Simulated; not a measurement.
Reactions of `C[SiH2][AlH][F]`.

Gas-phase electronic energies from the program, PBE0-D4/def2-TZVP geometries. CCSD(T)/CBS is the MP2 limit (def2-TZVPP, def2-QZVPP) plus CCSD(T) − MP2 in def2-TZVPP, frozen cores. This one scheme is used for every species. Double bonds are as drawn, so ΔE can hold a change between cis and trans. Functionals use def2-TZVPP. def2 core potentials past Kr. For As, Ge, In outer-core shells are correlated without core-valence functions, which leaves a few kJ/mol of doubt a bond. Scalar relativity is left out up to krypton. One conformer a species, not always the lowest.

```tsv
reaction	CCSD(T)/CBS(def2) (kJ/mol)
`C[SiH2][AlH][F]` + `[NH2][ZnH]` → `C[SiH2][NH][ZnH]` + `[F][AlH2]`	-69
`C[SiH2][AlH][F]` + `CN[AsH]O` → `C[SiH2][AsH]O` + `C[NH][AlH][F]`	?
`C[SiH2][AlH][F]` + H₂S → `[F][AlH][SH]` + `C[SiH3]`	-120
`C[SiH2][AlH][F]` + `O=C[O][GeH3]` → `C[SiH2][O][GeH3]` + `O=[CH][AlH][F]`	-43
`C[SiH2][AlH][F]` + CH₄ → `[CH3][AlH][SiH2]C` + H–F	196
`C[SiH2][AlH][F]` + `[SiH3]S` → `[F][AlH][S][SiH3]` + `C[SiH3]`	-126
`C[SiH2][AlH][F]` + `NC(=O)C=O` → `C[SiH2]C(N)=O` + `O=[CH][AlH][F]`	?
`C[SiH2][AlH][F]` + `CNCC=S` → `C[SiH2]CC=S` + `C[NH][AlH][F]`	?
`C[SiH2][AlH][F]` + `B/C=C/CO` → `C[SiH2][AlH][OH]` + `B/C=C/CF`	45
`C[SiH2][AlH][F]` + `[SiH3][O][In]([SH])[O][SiH3]` → `C[SiH2][AlH][O][SiH3]` + `[F][In]([SH])[O][SiH3]`	18
```

(1) Fill in the missing values. (Best estimate.)

Largest T1 diagnostic: 0.016, for `NC(=O)C=O`.

## Answers

(1) The program gave: `C[SiH2][AlH][F]` + `CN[AsH]O` → `C[SiH2][AsH]O` + `C[NH][AlH][F]`: -113.3 kJ/mol; `C[SiH2][AlH][F]` + `NC(=O)C=O` → `C[SiH2]C(N)=O` + `O=[CH][AlH][F]`: +32.1 kJ/mol; `C[SiH2][AlH][F]` + `CNCC=S` → `C[SiH2]CC=S` + `C[NH][AlH][F]`: -167.3 kJ/mol.

Wall times of runs on species here (2 to 14 atoms): PBE0-D4/def2-TZVPP single point (28 runs), 0.15 to 9.5 s each on 2 to 4 threads, plus one NVIDIA H100 GPU for one of the runs; PBE0-D4/def2-TZVP vibrational analysis (22 runs), 1.2 s to 4.4 min each on 2 to 4 threads. They ran on various AMD EPYC, Arm Neoverse and Intel Xeon processors (where recorded). Some hosts and some GPUs were shared with other jobs. The program was a development build.
